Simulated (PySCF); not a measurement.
A structure optimised at PBE0-D3(BJ)/def2-SVP, used in a PySCF frequency run:

```xyz
11

C     -2.4025    -0.5444    -0.2210
C     -1.7131     0.5867    -0.0402
Ge     0.1751     0.5073     0.2945
N      1.3945     0.1584    -1.1001
C      1.4474    -1.0290    -0.6148
O      0.6905    -1.3054     0.4667
H     -1.9105    -1.5226    -0.1906
H     -3.4834    -0.5376    -0.3987
H     -2.2224     1.5569    -0.0612
H      0.6727     1.3796     1.4564
H      2.0635    -1.8555    -1.0062
```

Q: Write its SMILES and formula.

A: C=[CH][Ge@@H]1[N]=C[O]1, C3H5GeNO

Q: What are its rotational constants (standard atomic weights)?

A: 4.7385, 2.2045, 1.8524 GHz
